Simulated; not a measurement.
Values are calculated unless marked as measured or tabulated.
Mean orbital radii <r> (bohr) of the radon ion Rn+, [Hg] 6p5, at several levels of relativity; Dirac values are averaged over j with weights 2j + 1. Spin-unpolarised spherical Kohn-Sham, PBE, point nucleus unless stated (finite: rms radius 5.6915 fm), a radial shooting solver on a logarithmic mesh with Libxc functionals. A level marked "c x" has the speed of light scaled by that factor and shares open shells by 2j + 1; other Dirac levels either fill j = l - 1/2 first or share by 2j + 1.

[
 {"shell": "3s", "non-rel.": "0.1849", "scalar-rel.": "0.1631", "Dirac, 2j+1 shares, finite nucleus": "0.1626", "Dirac, c x 0.75": "0.1401", "change of magnitude, last against first (%)": "-24.21"},
 {"shell": "3p", "non-rel.": "0.1757", "scalar-rel.": "0.1660", "Dirac, 2j+1 shares, finite nucleus": "0.1646", "Dirac, c x 0.75": "0.1547", "change of magnitude, last against first (%)": "-11.94"},
 {"shell": "3d", "non-rel.": "0.1527", "scalar-rel.": "0.1506", "Dirac, 2j+1 shares, finite nucleus": "0.1506", "Dirac, c x 0.75": "0.1494", "change of magnitude, last against first (%)": "-2.18"},
 {"shell": "4s", "non-rel.": "0.4002", "scalar-rel.": "0.3565", "Dirac, 2j+1 shares, finite nucleus": "0.3565", "Dirac, c x 0.75": "0.3129", "change of magnitude, last against first (%)": "-21.82"},
 {"shell": "4p", "non-rel.": "0.4013", "scalar-rel.": "0.3817", "Dirac, 2j+1 shares, finite nucleus": "0.3798", "Dirac, c x 0.75": "0.3606", "change of magnitude, last against first (%)": "-10.15"},
 {"shell": "4d", "non-rel.": "0.4017", "scalar-rel.": "0.3987", "Dirac, 2j+1 shares, finite nucleus": "0.3990", "Dirac, c x 0.75": "0.3985", "change of magnitude, last against first (%)": "-0.80"},
 {"shell": "4f", "non-rel.": "0.3993", "scalar-rel.": "0.4071", "Dirac, 2j+1 shares, finite nucleus": "0.4077", "Dirac, c x 0.75": "0.4172", "change of magnitude, last against first (%)": "+4.49"},
 {"shell": "5s", "non-rel.": "0.8596", "scalar-rel.": "0.7686", "Dirac, 2j+1 shares, finite nucleus": "0.7698", "Dirac, c x 0.75": "0.6784", "change of magnitude, last against first (%)": "-21.08"},
 {"shell": "5p", "non-rel.": "0.9087", "scalar-rel.": "0.8705", "Dirac, 2j+1 shares, finite nucleus": "0.8675", "Dirac, c x 0.75": "0.8309", "change of magnitude, last against first (%)": "-8.57"},
 {"shell": "5d", "non-rel.": "1.061", "scalar-rel.": "1.075", "Dirac, 2j+1 shares, finite nucleus": "1.077", "Dirac, c x 0.75": "1.102", "change of magnitude, last against first (%)": "+3.88"},
 {"shell": "6s", "non-rel.": "2.064", "scalar-rel.": "1.836", "Dirac, 2j+1 shares, finite nucleus": "1.841", "Dirac, c x 0.75": "1.603", "change of magnitude, last against first (%)": "-22.34"},
 {"shell": "6p", "non-rel.": "2.406", "scalar-rel.": "2.348", "Dirac, 2j+1 shares, finite nucleus": "2.341", "Dirac, c x 0.75": "2.288", "change of magnitude, last against first (%)": "-4.90"}
]

Time and hardware: 4 timed runs behind this took 0.11 to 0.16 s of wall time each, on one thread (processor not recorded).
